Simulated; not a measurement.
Th56+, 34 electrons, occupied as [Ar] 3d10 4s2 4p4.

Method: scalar-relativistic Kohn-Sham, exchange-only LDA, spin-polarised, spherical densities, point nucleus; open shells are filled with parallel spins first (spin-orbit coupling, left out, can overturn this in heavy ions); computed with a radial shooting solver on a logarithmic mesh with Libxc functionals.

Energy parts (hartree):
| part | energy |
|---|---|
| total | -23946.4106 |
| kinetic | 28332.4351 |
| electron-nucleus | -56173.9377 |
| Hartree | 4203.5444 |
| exchange | -308.4524 |

Orbitals (lengths in bohr, moments of r in powers of bohr; <r^-3> diverges for s and p1/2; r(max) is where P^2 peaks; r(90%) holds 90 % of the orbital's charge):
| orbital | occ. | eigenvalue (hartree) | r(max) | <r^-3> | r(90%) |
|---|---|---|---|---|---|
| 1s up | 1 | -4158.723 | 0.008444 | - | 0.0260 |
| 1s down | 1 | -4158.609 | 0.008444 | - | 0.0260 |
| 2s up | 1 | -865.4603 | 0.04991 | - | 0.0923 |
| 2s down | 1 | -865.3899 | 0.04991 | - | 0.0923 |
| 2p up | 3 | -743.2571 | 0.04240 | 43410 | 0.0895 |
| 2p down | 3 | -743.1637 | 0.04240 | 43410 | 0.0895 |
| 3s up | 1 | -298.5554 | 0.1401 | - | 0.220 |
| 3s down | 1 | -298.4521 | 0.1401 | - | 0.220 |
| 3p up | 3 | -264.1337 | 0.1419 | 10870 | 0.229 |
| 3p down | 3 | -264.0190 | 0.1420 | 10870 | 0.229 |
| 3d up | 5 | -234.5539 | 0.1153 | 1238 | 0.213 |
| 3d down | 5 | -234.4499 | 0.1153 | 1239 | 0.213 |
| 4s up | 1 | -144.0118 | 0.2959 | - | 0.423 |
| 4s down | 1 | -143.6067 | 0.2957 | - | 0.423 |
| 4p up | 3 | -131.1356 | 0.3089 | 3785 | 0.444 |
| 4p down | 1 | -130.7285 | 0.3088 | 3787 | 0.444 |

The highest occupied level is 4p down at -3557.3 eV. Summed over all electrons, <r^2> = 1.110 bohr^2, which gives a Langevin (diamagnetic) susceptibility term of -0.879 x 10^-6 cm^3/mol.

Timing: the calculation behind this took 0.18 s (wall time) on one thread (processor not recorded).
